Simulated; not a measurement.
Reaction (ligand exchange at the In–Cl bond): `[F][In]([F])[Cl]` + `N=C=O` → `O=C=[N][In]([F])[F]` + HCl

Gas-phase electronic energies from the program, PBE0-D4/def2-TZVP geometries. CBS: MP2 limit from def2 TZ/QZ plus the TZ coupled-cluster correction, frozen cores. This one scheme is used for every species. DFT in def2-TZVPP. Elements past krypton have def2 core potentials. For In outer-core shells are correlated without core-valence functions, which leaves a few kJ/mol of doubt a bond. One conformer a species, not always the lowest.

`[F][In]([F])[Cl]`:

Z-matrix (Å, degrees):
```
In
F 1 1.923
Cl 1 2.277 2 122.6
F 1 1.923 2 114.8 3 180.0
```

`N=C=O`:

Cartesian coordinates in Å:
```
N -0.037 0.133 0.753
C 0.020 -0.335 -0.359
O 0.072 -0.911 -1.366
H -0.055 1.113 0.972
```

`O=C=[N][In]([F])[F]`:

```xyz
6

O     1.419   -1.897   -1.663
C     0.850   -0.960   -1.276
N     0.268    0.051   -0.960
In   -0.560    0.704    0.729
F    -1.404    2.424    0.814
F    -0.572   -0.322    2.357
```

HCl:

Z-matrix (Å, degrees):
```
Cl
H 1 1.279
```

```json
{"level": "B97M-V", "ΔE (kcal/mol)": "15.1"}
{"level": "B2PLYP", "ΔE (kcal/mol)": "13.6"}
{"level": "r2SCAN0", "ΔE (kcal/mol)": "14.8"}
{"level": "SCS-MP2/def2-TZVPP", "ΔE (kcal/mol)": "11.3"}
```

Q: What does CCSD(T)/CBS give? (Estimate.)

A: Computed: +12.3 kcal/mol. The listed levels differ from it by 2.8, 1.3, 2.5, -1.0 kcal/mol.

Q: What do rigid-rotor, harmonic-oscillator terms from PBE0-D4/def2-TZVP frequencies (298.15 K, 1 bar) make of the CCSD(T)/CBS value? (Best estimate.)

A: the program gave: ΔZPE = -1.6 kcal/mol, ΔH = +11.2 kcal/mol, ΔS = 0 J/(mol·K), ΔG = +11.2 kcal/mol. Modes under 50 cm⁻¹ make the entropy rough.

Largest T1 diagnostic among the species: 0.018.

From BLYP to BHLYP (50 % exact exchange), in def2-TZVPP and without D4, ΔE moves by −0.9 kcal/mol. Leaving LDA and LC-ωPBE aside and taking each functional with its dispersion term where it has one, the values, not all of them listed here, spread over 1.8 kcal/mol, from PBE-QIDH to B97M-V. In def2-TZVPP, CCSD(T) changes the Hartree–Fock value by −2.0 kcal/mol (the triples alone add −0.1 kcal/mol) and MP2 changes it by −2.2 kcal/mol.

CCSD(T)/CBS has its own doubt, a few kJ/mol and more with outer-core shells, so smaller differences from it don't rank the levels.

Wall times of runs on species here (2 to 6 atoms): PBE0-D4/def2-TZVPP single point (4 runs), 0.2 to 2.3 s each on 2 to 4 threads; LC-wPBE/def2-TZVPP single point, 1.9 s on 4 threads; B97M-V/def2-TZVPP single point (4 runs), 0.7 to 6 s each on 2 to 4 threads; PBE0-D4/def2-TZVP relaxation (4 runs), 0.65 to 29 s each on 2 to 4 threads; CCSD(T)/def2-TZVPP single point (4 runs), 0.25 s to 2.3 min each on 2 to 4 threads; PBE0-D4/def2-TZVP vibrational analysis (4 runs), 1.5 to 84 s each on 2 to 4 threads. The processor was Arm Neoverse V1 (where recorded). Some hosts were shared with other jobs. The program was a development build.
